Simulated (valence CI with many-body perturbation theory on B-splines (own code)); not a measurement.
# Energy levels of At XIV

Calculated by configuration interaction combined with many-body perturbation theory (CI+MBPT): four valence electrons over a frozen Dirac-Fock core [Xe] 4f14, radial functions for each j: 7 s, 7 p, 8 d, 6 f, 4 g, 1 h, with the one-electron correlation potential Σ1 (screened to all orders), the two-electron term Σ2, the three-electron term Σ3, Breit, model QED; selected single and double excitations, second order for the rest, scaled by the run's own slope (own B-spline code, finite nucleus).

No measured levels were compared; by estimate terms of the open shell hold to 2 to 4 % of their energy, and close levels can change places. Excitations out of the core, of the other parity, are not computed and may begin above about 57.8 eV (a cautious bound); beyond it only levels of the ground parity were kept, without lifetimes.

Levels 1 to 45 of 72, with energies above the lowest level, (5d3/2^4) J=0. "Leading %" is the weight of the configuration and term that name the level; weights of strongly mixed levels are sums over their largest components and can fall short. In the jj column 3d3/2^4 stands for four electrons in 3d with j = 3/2.

```
No.  Configuration  Term  J  E (cm⁻¹)  Leading %               Leading jj      g
  1            5d4    3P  0         0         53           5d3/2^4 (94 %)       
  2            5d4    5D  1     28460         69     5d3/2^3 5d5/2 (95 %)  1.499
  3            5d4    5D  2     43228         66     5d3/2^3 5d5/2 (69 %)  1.355
  4            5d4    3F  4     46732         30     5d3/2^3 5d5/2 (93 %)  1.123
  5            5d4    5D  3     49518         44     5d3/2^3 5d5/2 (74 %)  1.258
  6            5d4    5D  0     71429         58   5d3/2^2 5d5/2^2 (92 %)       
  7            5d4    5D  4     74822         42   5d3/2^2 5d5/2^2 (90 %)  1.157
  8            5d4    3F  2     76868         33   5d3/2^2 5d5/2^2 (75 %)  1.074
  9            5d4    3G  3     77836         48   5d3/2^2 5d5/2^2 (75 %)  1.066
 10            5d4    3H  5     84367         70   5d3/2^2 5d5/2^2 (99 %)  1.082
 11            5d4    3P  1     87385         53   5d3/2^2 5d5/2^2 (88 %)  1.199
 12            5d4    3H  6     89303         55   5d3/2^2 5d5/2^2 (97 %)  1.091
 13            5d4    3G  4     94881         60   5d3/2^2 5d5/2^2 (95 %)  1.032
 14            5d4    3F  3     95547         42   5d3/2^2 5d5/2^2 (89 %)  1.131
 15            5d4    3D  2     96055         38   5d3/2^2 5d5/2^2 (92 %)  1.121
 16            5d4    3F  4    112160         47     5d3/2 5d5/2^3 (51 %)  1.227
 17            5d4    3F  2    112690         41   5d3/2^2 5d5/2^2 (84 %)  1.021
 18            5d4    3F  3    121010         47     5d3/2 5d5/2^3 (91 %)  1.136
 19            5d4    3F  4    125960         40   5d3/2^2 5d5/2^2 (58 %)  1.107
 20            5d4    3D  1    127770         65     5d3/2 5d5/2^3 (91 %)  0.847
 21            5d4    3G  5    128100         70     5d3/2 5d5/2^3 (99 %)  1.149
 22            5d4    1I  6    130420         55     5d3/2 5d5/2^3 (97 %)  1.074
 23            5d4    3P  2    130520         55   5d3/2^2 5d5/2^2 (72 %)  1.297
 24            5d4    3P  0    138400         51     5d3/2 5d5/2^3 (73 %)       
 25            5d4    3F  2    140710         58     5d3/2 5d5/2^3 (72 %)  0.998
 26            5d4    1F  3    142550         41     5d3/2 5d5/2^3 (94 %)  1.089
 27            5d4    3F  3    160340         68     5d3/2 5d5/2^3 (98 %)  1.065
 28            5d4    3P  1    160490         93     5d3/2 5d5/2^3 (96 %)  1.453
 29            5d4    1S  0    161790         55   5d3/2^2 5d5/2^2 (58 %)       
 30            5d4    1G  4    163620         77     5d3/2 5d5/2^3 (85 %)  1.035
 31            5d4    1D  2    166300         60     5d3/2 5d5/2^3 (56 %)  1.106
 32            5d4    3F  4    175030         53           5d5/2^4 (86 %)  1.163
 33            5d4    1D  2    193480         58           5d5/2^4 (63 %)  1.022
 34            5d4    1S  0    229640         68           5d5/2^4 (72 %)       
 35         5d3.6s    5F  1    494270         66        5d3/2^3 6s (88 %)  0.223
 36         5d3.6s    5F  2    499640         40        5d3/2^3 6s (88 %)  1.046
 37         5d3.6s    5F  3    526690         78  5d3/2^2 5d5/2 6s (93 %)  1.234
 38         5d3.6s    5F  2    530380         47  5d3/2^2 5d5/2 6s (87 %)  1.083
 39         5d3.6s    5P  1    538250         50  5d3/2^2 5d5/2 6s (93 %)  1.801
 40         5d3.6s    5F  4    538540         53  5d3/2^2 5d5/2 6s (83 %)  1.214
 41         5d3.6s    3F  2    539650         43  5d3/2^2 5d5/2 6s (98 %)  1.237
 42         5d3.6s    3G  5    542860         43  5d3/2^2 5d5/2 6s (91 %)  1.198
 43         5d3.6s    3G  3    545970         49  5d3/2^2 5d5/2 6s (93 %)  0.924
 44         5d3.6s    3P  1    548120         34  5d3/2^2 5d5/2 6s (90 %)  1.272
 45         5d3.6s    3H  4    548650         43  5d3/2^2 5d5/2 6s (96 %)  0.968
```

The ionisation energy to 5d3 4F_3/2 of the next ion comes out as 264.68 eV (NIST: 263 ± 3 eV (theoretical)). All 72 levels together are meant to be complete up to 466410 cm⁻¹.

Cost: the calculation behind this needed 5.4 min on one thread of Intel Xeon at 2.3 GHz. The host was shared with other jobs, which can slow a run.
